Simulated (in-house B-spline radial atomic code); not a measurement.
Successive ionisation energies of protactinium; each step leads to the configuration of the next row (after the last: [Xe] 4f14 5d1). Dirac energy differences include first-order Breit, QED and recoil terms. NIST's values go from ground level to ground level; the uncertainty of those that are theory runs from under 0.1 % in few-electron ions to several per cent in heavy many-electron ones. Computed with an all-electron radial atomic-structure program (B-spline basis): Dirac-Hartree-Fock, average of the configuration, finite nuclei.

```json
{"ion": "Pa12+", "configuration": "[Xe] 4f14 5d10 6s1", "ionisation energy (eV)": "204.0", "tabulated value (eV)": "203", "tabulated kind": "tabulated theory", "computed minus tabulated (eV)": "1.0", "highest orbital": "6s1/2", "largest mean radius (bohr)": "1.3471"}
{"ion": "Pa13+", "configuration": "[Xe] 4f14 5d10", "ionisation energy (eV)": "295.1", "tabulated value (eV)": "292", "tabulated kind": "tabulated theory", "computed minus tabulated (eV)": "3.1", "highest orbital": "5d5/2", "largest mean radius (bohr)": "0.87838"}
{"ion": "Pa14+", "configuration": "[Xe] 4f14 5d9", "ionisation energy (eV)": "320.5", "tabulated value (eV)": "316", "tabulated kind": "tabulated theory", "computed minus tabulated (eV)": "4.5", "highest orbital": "5d5/2", "largest mean radius (bohr)": "0.86704"}
{"ion": "Pa15+", "configuration": "[Xe] 4f14 5d8", "ionisation energy (eV)": "?", "tabulated value (eV)": "?", "tabulated kind": "tabulated theory", "computed minus tabulated (eV)": "?", "highest orbital": "?", "largest mean radius (bohr)": "?"}
{"ion": "Pa16+", "configuration": "[Xe] 4f14 5d7", "ionisation energy (eV)": "?", "tabulated value (eV)": "?", "tabulated kind": "tabulated theory", "computed minus tabulated (eV)": "?", "highest orbital": "?", "largest mean radius (bohr)": "?"}
{"ion": "Pa17+", "configuration": "[Xe] 4f14 5d6", "ionisation energy (eV)": "399.4", "tabulated value (eV)": "395", "tabulated kind": "tabulated theory", "computed minus tabulated (eV)": "4.4", "highest orbital": "5d5/2", "largest mean radius (bohr)": "0.83693"}
{"ion": "Pa18+", "configuration": "[Xe] 4f14 5d5", "ionisation energy (eV)": "426.6", "tabulated value (eV)": "423", "tabulated kind": "tabulated theory", "computed minus tabulated (eV)": "3.6", "highest orbital": "5d5/2", "largest mean radius (bohr)": "0.82765"}
{"ion": "Pa19+", "configuration": "[Xe] 4f14 5d4", "ionisation energy (eV)": "454.3", "tabulated value (eV)": "460", "tabulated kind": "tabulated theory", "computed minus tabulated (eV)": "-5.7", "highest orbital": "5d5/2", "largest mean radius (bohr)": "0.81869"}
{"ion": "Pa20+", "configuration": "[Xe] 4f14 5d3", "ionisation energy (eV)": "?", "tabulated value (eV)": "?", "tabulated kind": "tabulated theory", "computed minus tabulated (eV)": "?", "highest orbital": "?", "largest mean radius (bohr)": "?"}
{"ion": "Pa21+", "configuration": "[Xe] 4f14 5d2", "ionisation energy (eV)": "510.9", "tabulated value (eV)": "518", "tabulated kind": "tabulated theory", "computed minus tabulated (eV)": "-7.1", "highest orbital": "5d5/2", "largest mean radius (bohr)": "0.80165"}
```

(1) Fill in the row of Pa15+.

(2) Fill in the row of Pa16+.

(3) Fill in the row of Pa20+.

Where a p, d or f electron is removed, the computed value is a mean over both j, so it misses the tabulated one by a part of the spin-orbit splitting; averaging over terms and missing correlation add to the gap, relatively most at low charge.

Answers

(1) ionisation energy (eV): 346.3; tabulated value (eV): 342; computed minus tabulated (eV): 4.3; highest orbital: 5d5/2; largest mean radius (bohr): 0.85659.

(2) ionisation energy (eV): 372.7; tabulated value (eV): 369; computed minus tabulated (eV): 3.7; highest orbital: 5d5/2; largest mean radius (bohr): 0.84657.

(3) ionisation energy (eV): 482.4; tabulated value (eV): 488; computed minus tabulated (eV): -5.6; highest orbital: 5d5/2; largest mean radius (bohr): 0.81003.

Time and hardware: 11 timed runs behind this needed 0.87 to 2.3 s of wall time each (median 1.2 s), on one thread (processor not recorded).
